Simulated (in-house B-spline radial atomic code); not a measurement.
# Solving the quasi-particle equation for 5f of Sg VII (Sg6+)

Configuration [Rn] 5f14, start r2SCAN; correlation leaves out the 14 deepest shells. Computed with a B-spline radial code for spherical atoms: all electrons, scalar-relativistic (spin-free one-electron X2C), finite nucleus, each spin shell either full or empty, empty states to l = 9 with an (l + 1/2)⁻⁴ tail; G0W0 by contour deformation at full frequency.

At the mean-field level ε = -99.119 eV the matrix elements are Σx = -69.5 eV, v_xc = -57.853 eV and Σc(ε) = 0.083 eV, and the slope of the correlation self-energy is dΣc/dω = -0.0407. The quasi-particle energy solves E = ε + Σx − v_xc + Σc(E).

Question: What does the linearised equation give?

Answer: Z = 1/(1 − dΣc/dω) = 1/1.0407 = 0.9609. The first-order shift is Σx − v_xc + Σc(ε) = -69.5 − (-57.853) + (0.083) = -11.564 eV, so E ≈ ε + Z × shift = -99.119 + 0.9609 × (-11.564) = -110.231 eV.

Question: How does that compare with the full solution and with static screening?

Answer: Solving the equation at full frequency dependence gives E = -110.194 eV, where Σc = 0.572 eV and the weight is 0.954; the linearised value is off by 37 meV. Leaving Z out would give -110.683 eV. Static COHSEX puts -4.488 eV in place of Σc and gives -115.254 eV, 5.06 eV deeper.

Cost: the calculation behind this took 1.5 s of wall time on one thread of Arm Neoverse V1. The host was shared, so the time is rough.
